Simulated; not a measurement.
All-electron atom: Bh3+ in [Xe] 4f14 5d10 5f14 6s1 6p6 6d4 7p1 (not the ground configuration).

Method: scalar-relativistic Kohn-Sham, PBE, spin-polarised, spherical densities, finite nucleus; open shells are filled with parallel spins first (spin-orbit coupling, left out, can overturn this in heavy ions); Fermi nuclear charge, rms radius 5.97 fm (estimated from 0.836 A^(1/3) + 0.57 fm); computed with a radial shooting solver on a logarithmic mesh with Libxc functionals.

Energy parts (eV):
part                       energy
total                 -1128565.00
kinetic                1439316.77
electron-nucleus      -2955229.11
Hartree                 404325.89
exchange-correlation    -16978.55

Orbitals (lengths in bohr, moments of r in powers of bohr):
\begin{tabular}{lrrr}
orbital & occ. & eigenvalue (eV) & <r^4> \\ \hline
1s up & 1 & -169902.9 & 8.308e-08 \\
1s down & 1 & -169902.8 & 8.308e-08 \\
2s up & 1 & -33855.09 & 0.00001044 \\
2s down & 1 & -33854.87 & 0.00001044 \\
2p up & 3 & -26249.05 & 0.00001160 \\
2p down & 3 & -26248.85 & 0.00001160 \\
3s up & 1 & -8977.876 & 0.0003689 \\
3s down & 1 & -8977.759 & 0.0003689 \\
3p up & 3 & -6933.162 & 0.0005119 \\
3p down & 3 & -6933.045 & 0.0005119 \\
3d up & 5 & -5566.338 & 0.0004075 \\
3d down & 5 & -5566.177 & 0.0004075 \\
4s up & 1 & -2518.461 & 0.006968 \\
4s down & 1 & -2518.244 & 0.006968 \\
4p up & 3 & -1855.319 & 0.01076 \\
4p down & 3 & -1855.100 & 0.01076 \\
4d up & 5 & -1334.505 & 0.01311 \\
4d down & 5 & -1334.253 & 0.01311 \\
4f up & 7 & -832.4487 & 0.01239 \\
4f down & 7 & -832.2102 & 0.01239 \\
5s up & 1 & -645.8946 & 0.1055 \\
5s down & 1 & -645.4354 & 0.1055 \\
5p up & 3 & -428.5684 & 0.1870 \\
5p down & 3 & -428.1300 & 0.1866 \\
5d up & 5 & -243.6140 & 0.3364 \\
5d down & 5 & -243.0475 & 0.3334 \\
6s up & 1 & -134.8545 & 2.094 \\
6s down & 0 & -132.6755 & 2.044 \\
6p up & 3 & -80.0136 & 5.168 \\
6p down & 3 & -76.9382 & 5.052 \\
5f up & 7 & -73.9256 & 1.118 \\
5f down & 7 & -72.7571 & 1.062 \\
6d up & 4 & -36.7050 & 20.91 \\
7s up & 0 & -35.1851 & 54.73 \\
6d down & 0 & -33.1208 & 21.48 \\
7s down & 0 & -31.9328 & 56.43 \\
7p up & 1 & -23.4623 & 151.0 \\
7d up & 0 & -13.6873 & 623.8 \\
6f up & 0 & -12.2498 & 394.7 \\
\end{tabular}

The highest occupied level is 7p up at -23.462 eV. The configuration is held as typed, so some empty levels lie below it. Spin moment in Bohr magnetons: 6. The density falls to 0.001 e/bohr^3 at r = 4.14 bohr. Summed over all electrons, <r^2> = 59.18 bohr^2, which gives a Langevin (diamagnetic) susceptibility term of -46.9 x 10^-6 cm^3/mol.

Cost: the calculation behind this took 0.49 s of wall time on one thread (processor not recorded).
